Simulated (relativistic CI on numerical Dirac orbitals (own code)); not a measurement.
## Cubic crystal-field splitting of No3+ by operator equivalents

Problem. No3+ (5f13) sits in a cubic field with the Wybourne parameters B⁴₀ = -1330 and B⁶₀ = -1290 cm⁻¹. Find the levels of its ground J multiplet, neglecting the mixing with the other J.

Working.
1. One f hole has the ground level ²F7/2 with g_J = 8/7 and the Stevens factors β = −2/1155 and γ = 4/27027.
2. Stevens form: B₄ = β B⁴₀/8 = 0.2879 and B₆ = γ B⁶₀/16 = -0.01193 cm⁻¹, in H = B₄(O₄⁰ + 5O₄⁴) + B₆(O₆⁰ − 21O₆⁴).
3. For J = 7/2 the eigenvalues are E(Γ6) = 840B₄ − 25200B₆ = 542.5, E(Γ7) = −1080B₄ − 15120B₆ = -130.5 and E(Γ8) = 120B₄ + 20160B₆ = -206.0 cm⁻¹.
4. Order and energies above the lowest: Γ8 0.0, Γ7 75.5, Γ6 748.5 cm⁻¹. The Γ8 quartet has no single g value.

Check. Diagonalising spin-orbit coupling (free-ion gap 18071 cm⁻¹, from a Dirac-Coulomb-Breit calculation) and field together in all 14 states gives Γ8 0.0, Γ7 82.3, Γ6 765.4 cm⁻¹. The other multiplet starts at 18051 cm⁻¹; the differences from the hand values come from J mixing and grow with the ratio of the field to that gap.
